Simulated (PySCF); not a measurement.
Choosing a molecule for a target property.

Species are written as SMILES; each is one conformer at its optimised geometry, gas phase, non-relativistic unless stated. Electronic properties by PySCF.

Dipoles, sizes and rotational constants follow the conformer. The torsions of the flexible species, by atom-mapped SMILES:
- `[CH3:1][C:2]([CH3:3])([CH3:4])[C@@H:5]1[CH2:6][C@H:7]1[F:8]`: C1–C2–C5–C6 36°
- `[N:1]#[C:2][CH2:3][S:4][Si@H:5]([SiH3:6])[CH2:7][SiH3:8]`: C2–C3–S4–Si5 51°, C3–S4–Si5–Si6 164°, S4–Si5–C7–Si8 61°
- `[CH3:1]/[N:2]=[CH:3]/[c:4]1[cH:5][cH:6][cH:7][c:8](=[O:9])[o:10]1`: N2–C3–C4–C5 0°

The conformers of `C[C@@H]1[C@H](C)CC[C@H]1F` aren't listed.

(1) Wanted: HOMO energy below -7.6 eV (PBE0/pcSseg-1) and HOMO–LUMO gap above 9.5 eV (PBE0/pcSseg-1), at GFN2-xTB geometries. Which candidate meets both?
A. `CC(C)(C)[C@@H]1C[C@H]1F`
B. `N#CCS[Si@H]([SiH3])C[SiH3]`
C. `C[C@H]1[C@H](F)CC[C@H]1C`
D. `C/N=C/C1=CC=CC(=O)O1`

Answers

(1) C. Computed values:
```
                   species  HOMO energy  HOMO–LUMO gap
  C[C@H]1[C@H](F)CC[C@H]1C     -8.56 eV        9.81 eV
   CC(C)(C)[C@@H]1C[C@H]1F     -7.81 eV        9.18 eV
N#CCS[Si@H]([SiH3])C[SiH3]     -7.34 eV        6.42 eV
      C/N=C/C1=CC=CC(=O)O1     -6.82 eV        4.40 eV
```

Time and hardware: 4 timed runs behind this (PBE0/pcSseg-1 NMR shielding; inputs of 17 to 21 atoms) took 33 to 88 s of wall time each, on one thread of various Arm Neoverse processors. The hosts were shared, so the times are rough.
